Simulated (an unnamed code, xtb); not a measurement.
## Relative energy of two isomers of C5H8Cl2

We compare X, `C/C(=C\Cl)CCCl`, a singlet, with Y, `C[C@H]1[C@H](Cl)C[C@@H]1Cl`, a singlet. Both are isolated molecules in the gas phase, relaxed with r2SCAN-D4/def2-SVP, each in the lowest conformer that the search found.

Estimate which is lower in electronic energy at CCSD(T)/def2-SVP + ΔMP2/def2-TZVPP, and by roughly how much.

Too close to call at this level: CCSD(T)/def2-SVP + ΔMP2/def2-TZVPP gives E(Y) − E(X) = +0.62 kcal/mol.

Level by level:

```tsv
level	geometry	E(Y) − E(X) (kcal/mol)	departure from the last row (kcal/mol)	job, with rough time for the two
GFN2-xTB	GFN2-xTB	−10.00	−10.63	optimisation
HF/STO-3G	GFN2-xTB	−23.59	−24.21	single point, 0.44 s
r2SCAN-D4/def2-SVP//GFN2-xTB	GFN2-xTB	−0.27	−0.90	single point, 4 s
r2SCAN-D4/def2-SVP	r2SCAN-D4/def2-SVP	−0.63	−1.25	optimisation, 60 s
HF/def2-SVP	r2SCAN-D4/def2-SVP	+0.91	+0.29	part of the CCSD(T) run
MP2/def2-SVP	r2SCAN-D4/def2-SVP	−2.16	−2.78	part of the CCSD(T) run
CCSD(T)/def2-SVP	r2SCAN-D4/def2-SVP	−0.18	−0.80	single point
CCSD(T)/def2-SVP + ΔMP2/def2-TZVPP	r2SCAN-D4/def2-SVP	+0.62		single point, 92 s
```

As drawn, Y has 2 C–C in place of 1 C=C. Structure X has no ring, Y a 4-membered ring.

The largest departure from CCSD(T)/def2-SVP + ΔMP2/def2-TZVPP is that of HF/STO-3G, 24.21 kcal/mol. The last row adds to CCSD(T) the change of the MP2 difference between the two basis sets, here +0.80 kcal/mol.

With thermal terms from frequencies at re-optimised GFN2-xTB minima (ideal gas, soft modes damped towards free rotors, one conformer each, 298.15 K, 1 atm): the zero-point term adds +1.37 kcal/mol; ΔH is +1.29 and ΔG +3.16 kcal/mol.

The correlated steps freeze 15 core orbitals. Mirror images aren't counted in ΔG. Codes used: unnamed code, xtb 6.7.1; the last row on 4 threads of Arm Neoverse V1 on a shared host.
